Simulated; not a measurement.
Charge is removed step by step from the 3s1/2 level of Pa+, starting from [Rn] 5f2 7s2. All-electron calculation, Dirac Kohn-Sham, PBE, spin-unpolarised, spherical densities, finite nucleus; open shells fill j = l - 1/2 first; Fermi nuclear charge, rms radius 5.6995 fm. Program: a radial shooting solver on a logarithmic mesh with Libxc functionals.

removed (e)  E - E(0) (eV)  eigenvalue (eV)  E minus straight line (eV)
0                    0.000          -5274.5                       0.000
0.1                 527.88          -5283.2                      -3.944
0.2                 1056.6          -5291.9                      -7.019
0.3                 1586.3          -5300.6                      -9.223
0.4                 2116.8          -5309.3                     -10.552
0.5                 2648.1          -5318.1                     -11.004
0.6                 3180.4          -5327.0                     -10.575
0.7                 3713.5          -5335.8                      -9.263
0.8                 4247.5          -5344.7                      -7.064
0.9                 4782.5          -5353.6                      -3.978
1                   5318.3          -5362.5                       0.000

Removing the whole electron costs 5318.3 eV by Delta-SCF, against 5274.5 eV from minus the eigenvalue at the starting occupation. Slater's transition state (half an electron removed) gives 5318.1 eV. Integrating minus the eigenvalue over the occupation (Janak's theorem) gives 5318.3 eV. The mean slope of the eigenvalue, de/dn, is 88.0 eV per electron.

Timing: 11 timed runs behind this needed 0.25 to 0.27 s of wall time each (median 0.27 s), on one thread (processor not recorded).
